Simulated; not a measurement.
A nudged elastic band was laid between two geometries of BH3O3 + H2 (9 atoms, charge 0, multiplicity 1).

Theory: RKS revPBE-D4/def2-SVP.

- movable images: 9
- climbing image: yes
- spring: 5.0 eV/Å²
- optimiser: quadratic models (default)
- start path: through a guess of the saddle point
- force threshold: 0.03 eV/Å
- iteration limit: 60
- end points: relaxed

Initial state:

```xyz
9
Properties=species:S:1:pos:R:3
B -0.359 -0.091 -0.708
O 0.941 0.302 -0.445
O -0.645 -1.423 -0.926
O -1.365 0.852 -0.752
H 1.226 0.270 2.100
H 1.273 0.356 2.861
H 0.990 1.267 -0.323
H 0.162 -1.964 -0.865
H -2.223 0.433 -0.942
```

Final state:

```xyz
9
Properties=species:S:1:pos:R:3
B -0.625 -0.515 0.224
O 1.677 1.074 -0.075
O -0.541 -1.484 -0.744
O -1.225 0.689 -0.089
H 1.810 1.065 0.892
H -0.276 -0.682 1.379
H 0.771 1.439 -0.139
H -0.083 -2.279 -0.424
H -1.507 0.693 -1.025
```

Question: What changes between the two ends?

Answer: Bonds broken: B1–O2, H5–H6. Bonds formed: B1–H6, O2–H5. BH3O3 + H2 becomes BH3O2 + H2O.

Question: Give the energies along the band, and the barrier.

Answer: The forces met the threshold. The highest image is number 6 of 0 to 10, 2.06 eV above the first end and 1.07 eV above the last; the last end lies 0.99 eV above the first. A vibrational analysis at the climbing image gives one clearly imaginary mode, 1209i cm⁻¹: a first-order saddle point. The orbitals stay closed-shell, which can raise the energy where a bond breaks towards radicals; this wasn't checked here.

```
image  path coordinate (Å)  energy (eV)  B1–O2 (Å)  H5–H6 (Å)  B1–H6 (Å)
    0                 0.00         0.00       1.38       0.77       3.95
    1                 0.55         0.00       1.38       0.77       3.66
    2                 1.10         0.01       1.38       0.77       3.34
    3                 1.65         0.04       1.38       0.77       2.91
    4                 2.20         0.19       1.39       0.77       2.41
    5                 2.75         0.90       1.43       0.81       1.90
    6                 3.30         2.06       1.63       1.11       1.47
    7                 3.83         1.45       2.00       1.54       1.26
    8                 4.35         1.09       2.45       1.87       1.23
    9                 4.87         1.01       2.69       2.33       1.22
   10                 5.39         0.99       2.81       2.76       1.22
```

Question: What is the geometry of the highest image?

Answer: 
```xyz
9
Properties=species:S:1:pos:R:3
B -0.213 -0.115 -0.005
O 1.283 0.512 -0.175
O -0.409 -1.365 -0.585
O -1.147 0.897 -0.236
H 0.926 0.294 0.951
H 0.073 -0.219 1.432
H 1.128 1.461 -0.368
H 0.319 -1.982 -0.404
H -1.961 0.519 -0.610
```

Question: What are the harmonic wavenumbers there?

Answer: 1209i, 154, 338, 342, 403, 450, 530, 790, 876, 899, 940, 985, 1047, 1200, 1359, 1415, 1814, 1937, 3652, 3766, 3781 cm⁻¹.

The run took 4.2 min on 2 threads of AMD EPYC 7R43 64-Core Processor (Zen 3), with other jobs on the host, peak memory 0.17 GiB.
